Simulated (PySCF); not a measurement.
Compound: C₄H₆AlCl.
Bonds: C1–C2, C2–C3 (triple), C3–Al4, Al4–C5, Al4–Cl6. Hydrogens: H7, H8, H9 on C1; H10, H11, H12 on C5.

Computed with PySCF 2.14.0, PBE0-D3(BJ)/def2-SVP geometry optimisation, gas phase.

Q: Give the optimised bond lengths and angles.

A: 
```tsv
bond	length (Å)
C1–C2	1.450
C2≡C3	1.224
C3–Al4	1.894
Al4–C5	1.938
Al4–Cl6	2.112
C1–H7, C1–H8, C1–H9	1.101
C5–H10, C5–H11, C5–H12	1.102
```

Bonds in one row agree within 0.01 Å and their mean is given. A selection of angles:
```tsv
angle	degrees
C2–C1–H7	110.8
H7–C1–H8	107.7
C1–C2–C3	179.8
C2–C3–Al4	178.1
C3–Al4–C5	123.0
C3–Al4–Cl6	117.4
C5–Al4–Cl6	119.6
Al4–C5–H10	110.2
Al4–C5–H11	112.9
Al4–C5–H12	110.6
H10–C5–H11	107.9
H11–C5–H12	108.5
```

Al4 (aluminium bonded to 2 C and Cl) is planar (angles 123.0°, 119.6° and 117.4°, sum 360.0°, 0.00 Å off the plane of its three neighbours). The 6 heavy atoms lie in one plane (0.004 Å rms). The C–C distances run from 1.224 Å (C2≡C3, drawn triple) to 1.450 Å (C1–C2, drawn single), a spread of 0.226 Å. The Al–C distances run from 1.894 Å (C3–Al4, drawn single) to 1.938 Å (Al4–C5, drawn single), a spread of 0.044 Å.

Whether it is a minimum is left open (no frequencies).

Time and hardware: the PBE0-D3(BJ)/def2-SVP geometry optimisation behind this (12 atoms in its input) took 24 s of wall time on one thread of Arm Neoverse V2, with a peak memory of 0.5 GiB. The host was shared with other jobs, which can slow a run.
